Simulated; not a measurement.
Results of a calculation; reference values are marked as such.
Po68+, 16 electrons, occupied as [Ne] 3s2 3p4 (the NIST ground configuration). Level of theory: scalar-relativistic Kohn-Sham, PBE, spin-polarised, spherical densities, finite nucleus; open shells are filled with parallel spins first (spin-orbit coupling, left out, can overturn this in heavy ions); Fermi nuclear charge, rms radius 5.5628 fm (a radial shooting solver on a logarithmic mesh with Libxc functionals).

Radial electron density D(r) = 4 pi r^2 rho(r):

```
   r/bohr * D(r) (the largest magnitude, 144, reaches the edge; | marks zero)
 0.001745 |          *
 0.002165 |              *
 0.002688 |                  *
 0.003336 |                       *
 0.004107 |                            *
 0.005097 |                                  *
 0.006326 |                                       *
 0.007851 |                                          *
 0.009744 |                                            *
  0.01209 |                                           *
  0.01489 |                                         *
  0.01848 |                                      *
  0.02293 |                                      *
  0.02846 |                                          *
  0.03533 |                                                 *
  0.04384 |                                                      *
  0.05398 |                                                   *
    0.067 |                                      *
  0.08315 |                         *
   0.1032 |                  *
   0.1281 |                   *
   0.1577 |                  *
   0.1957 |           *
   0.2429 |    *
   0.3015 |*
   0.3741 *
   0.4643 *
```

D(r) has 3 maxima, at r = 0.00998, 0.0453, 0.138 bohr, and minima at 0.0207, 0.109 bohr, inside which lie 1.92, 10.53 electrons.

The run behind this took 0.11 s of wall time on one thread (processor not recorded).
